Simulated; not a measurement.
The table gives one normalised radial function P(r) = r R(r) of Po38+ in [Kr] 4d10 (r in bohr). All-electron calculation, non-relativistic Kohn-Sham, LB94 model potential, spin-polarised, spherical densities, point nucleus; relativity is left out, which matters for an element this heavy. Program: a radial shooting solver on a logarithmic mesh with Libxc functionals.

| r | P |
|---|---|
| 0.001298 | 0.0001 |
| 0.001676 | 0.0001 |
| 0.002165 | 0.0003 |
| 0.00282 | 0.0007 |
| 0.003642 | 0.0014 |
| 0.004705 | 0.0029 |
| 0.006078 | 0.0060 |
| 0.007914 | 0.0125 |
| 0.01022 | 0.0254 |
| 0.01321 | 0.0504 |
| 0.01706 | 0.0979 |
| 0.02221 | 0.1882 |
| 0.02869 | 0.3415 |
| 0.03706 | 0.5912 |
| 0.04788 | 0.9645 |
| 0.06234 | 1.4774 |
| 0.08053 | 2.0305 |
| 0.104 | 2.4825 |
| 0.1344 | 2.6273 |
| 0.175 | 2.3081 |
| 0.226 | 1.6168 |
| 0.292 | 0.8505 |
| 0.3771 | 0.3140 |
| 0.4911 | 0.0706 |
| 0.6344 | 0.0093 |
| 0.8195 | 0.0006 |
| 1.059 | 0.0000 |
| 1.378 | 0.0000 |
| 1.78 | 0.0000 |

Which n and l does it have? It may be an empty orbital.

Answer. n = 3, l = 2: the number of nodes gives n - l - 1 = 0, the rise at small r (about r^(l+1)) gives l, and the extent must fit the shell. The curve is that of 3d. 3d: eigenvalue -4311.7 eV, 0 radial nodes, <r> = 0.156 bohr, 90 % of the charge inside 0.239 bohr.

Run time: the run behind this needed 0.12 s of wall time on one thread (processor not recorded).
